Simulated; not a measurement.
Values are calculated unless marked as measured or tabulated.
Species: Am. Configuration: [Rn] 5f7 7s2. Code: a radial shooting solver on a logarithmic mesh with Libxc functionals. Model: Dirac Kohn-Sham, exchange-only PBE, spin-unpolarised, spherical densities, finite nucleus; open shells fill j = l - 1/2 first; Fermi nuclear charge, rms radius 5.9048 fm.

Radial electron density D(r) = 4 pi r^2 rho(r):

| r (bohr) | D(r) (e/bohr) |
|---|---|
| 0.001635 | 49.44 |
| 0.001934 | 59.57 |
| 0.002269 | 70.43 |
| 0.002663 | 82.35 |
| 0.003125 | 95.04 |
| 0.003668 | 108.0 |
| 0.004304 | 120.7 |
| 0.005091 | 132.7 |
| 0.005975 | 141.9 |
| 0.007011 | 147.9 |
| 0.008228 | 150.2 |
| 0.009656 | 148.5 |
| 0.01142 | 143.2 |
| 0.0134 | 136.9 |
| 0.01573 | 132.0 |
| 0.01846 | 131.6 |
| 0.02166 | 138.0 |
| 0.02562 | 151.8 |
| 0.03007 | 168.2 |
| 0.03529 | 181.4 |
| 0.04141 | 185.2 |
| 0.0486 | 177.1 |
| 0.05749 | 161.3 |
| 0.06746 | 150.8 |
| 0.07917 | 153.9 |
| 0.0929 | 168.9 |
| 0.109 | 180.9 |
| 0.1279 | 173.8 |
| 0.1513 | 145.8 |
| 0.1776 | 119.9 |
| 0.2084 | 114.8 |
| 0.2446 | 126.9 |
| 0.287 | 132.0 |
| 0.3395 | 112.5 |
| 0.3984 | 80.05 |
| 0.4676 | 55.10 |
| 0.5487 | 45.41 |
| 0.6439 | 42.74 |
| 0.7617 | 37.26 |
| 0.8939 | 28.83 |
| 1.049 | 21.14 |
| 1.231 | 15.87 |
| 1.445 | 12.04 |
| 1.709 | 8.439 |
| 2.005 | 5.400 |
| 2.353 | 3.166 |
| 2.762 | 1.837 |
| 3.241 | 1.157 |
| 3.803 | 0.7957 |
| 4.499 | 0.5341 |
| 5.279 | 0.3306 |
| 6.195 | 0.1769 |
| 7.27 | 0.07964 |
| 8.532 | 0.02907 |
| 10.09 | 0.007633 |
| 11.84 | 0.001568 |
| 13.9 | 0.0002326 |

D(r) has 4 maxima, at r = 0.00829, 0.0401, 0.113, 0.276 bohr, and minima at 0.0173, 0.0708, 0.199 bohr, inside which lie 2.10, 10.86, 30.22 electrons.

The run behind this took 3.7 s of wall time on one thread (processor not recorded).
